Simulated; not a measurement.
Results of a calculation; reference values are marked as such.
All-electron atom: Md III in [Hg] 5f(up 6.5, down 6.5) 7s(up 0.5, down 0.5) 6p(up 2.75, down 2.25) (fractional occupations, a model configuration).

Code: a radial shooting solver on a logarithmic mesh with Libxc functionals. Model: scalar-relativistic Kohn-Sham, PBE, spin-polarised, spherical densities, finite nucleus; Fermi nuclear charge, rms radius 5.89 fm (estimated from 0.836 A^(1/3) + 0.57 fm).

Energy parts (hartree):
part                       energy
total                 -35606.7649
kinetic                43748.1110
electron-nucleus      -91807.8793
Hartree                13013.3062
exchange-correlation    -560.3028

Orbitals (lengths in bohr, moments of r in powers of bohr):
1s up: occ. 1; eigenvalue (hartree) -5373.838; <r> 0.01181; <r^4> 1.171e-07; <1/r> 146.7
1s down: occ. 1; eigenvalue (hartree) -5373.837; <r> 0.01181; <r^4> 1.171e-07; <1/r> 146.7
2s up: occ. 1; eigenvalue (hartree) -1043.280; <r> 0.04950; <r^4> 0.00001525; <1/r> 34.66
2s down: occ. 1; eigenvalue (hartree) -1043.280; <r> 0.04950; <r^4> 0.00001525; <1/r> 34.66
2p up: occ. 3; eigenvalue (hartree) -834.8231; <r> 0.04751; <r^4> 0.00001547; <1/r> 27.27
2p down: occ. 3; eigenvalue (hartree) -834.8224; <r> 0.04751; <r^4> 0.00001547; <1/r> 27.27
3s up: occ. 1; eigenvalue (hartree) -271.4851; <r> 0.1281; <r^4> 0.0005362; <1/r> 12.64
3s down: occ. 1; eigenvalue (hartree) -271.4847; <r> 0.1281; <r^4> 0.0005362; <1/r> 12.64
3p up: occ. 3; eigenvalue (hartree) -214.8177; <r> 0.1346; <r^4> 0.0006937; <1/r> 10.60
3p down: occ. 3; eigenvalue (hartree) -214.8172; <r> 0.1346; <r^4> 0.0006937; <1/r> 10.60
3d up: occ. 5; eigenvalue (hartree) -172.5601; <r> 0.1231; <r^4> 0.0005439; <1/r> 9.713
3d down: occ. 5; eigenvalue (hartree) -172.5597; <r> 0.1231; <r^4> 0.0005439; <1/r> 9.713
4s up: occ. 1; eigenvalue (hartree) -73.21794; <r> 0.2748; <r^4> 0.01034; <1/r> 5.542
4s down: occ. 1; eigenvalue (hartree) -73.21717; <r> 0.2748; <r^4> 0.01034; <1/r> 5.542
4p up: occ. 3; eigenvalue (hartree) -54.78077; <r> 0.3003; <r^4> 0.01517; <1/r> 4.740
4p down: occ. 3; eigenvalue (hartree) -54.77995; <r> 0.3003; <r^4> 0.01517; <1/r> 4.740
4d up: occ. 5; eigenvalue (hartree) -38.67589; <r> 0.3102; <r^4> 0.01859; <1/r> 4.273
4d down: occ. 5; eigenvalue (hartree) -38.67502; <r> 0.3102; <r^4> 0.01859; <1/r> 4.273
4f up: occ. 7; eigenvalue (hartree) -22.49283; <r> 0.2995; <r^4> 0.01866; <1/r> 3.933
4f down: occ. 7; eigenvalue (hartree) -22.49201; <r> 0.2995; <r^4> 0.01866; <1/r> 3.933
5s up: occ. 1; eigenvalue (hartree) -17.38594; <r> 0.5562; <r^4> 0.1667; <1/r> 2.571
5s down: occ. 1; eigenvalue (hartree) -17.38432; <r> 0.5562; <r^4> 0.1667; <1/r> 2.571
5p up: occ. 3; eigenvalue (hartree) -11.45837; <r> 0.6322; <r^4> 0.2859; <1/r> 2.176
5p down: occ. 3; eigenvalue (hartree) -11.45703; <r> 0.6322; <r^4> 0.2858; <1/r> 2.176
5d up: occ. 5; eigenvalue (hartree) -5.92374; <r> 0.7297; <r^4> 0.5497; <1/r> 1.828
5d down: occ. 5; eigenvalue (hartree) -5.92172; <r> 0.7295; <r^4> 0.5486; <1/r> 1.828
6s up: occ. 1; eigenvalue (hartree) -2.99235; <r> 1.223; <r^4> 4.025; <1/r> 1.086
6s down: occ. 1; eigenvalue (hartree) -2.98078; <r> 1.222; <r^4> 4.018; <1/r> 1.087
6p up: occ. 2.75; eigenvalue (hartree) -1.63019; <r> 1.548; <r^4> 10.94; <1/r> 0.8330
6p down: occ. 2.25; eigenvalue (hartree) -1.61658; <r> 1.550; <r^4> 11.00; <1/r> 0.8328
5f up: occ. 6.5; eigenvalue (hartree) -0.91763; <r> 1.059; <r^4> 3.999; <1/r> 1.261
5f down: occ. 6.5; eigenvalue (hartree) -0.91088; <r> 1.056; <r^4> 3.978; <1/r> 1.264
7s up: occ. 0.5; eigenvalue (hartree) -0.65250; <r> 3.076; <r^4> 160.8; <1/r> 0.4078
7s down: occ. 0.5; eigenvalue (hartree) -0.64858; <r> 3.087; <r^4> 163.2; <1/r> 0.4059

The highest occupied level is 7s down at -17.649 eV. Spin moment in Bohr magnetons: 0.5. The electron density at the nucleus is 1.496e+07 e/bohr^3 (large components only).

Time and hardware: the calculation behind this took 0.47 s of wall time on one thread (processor not recorded).
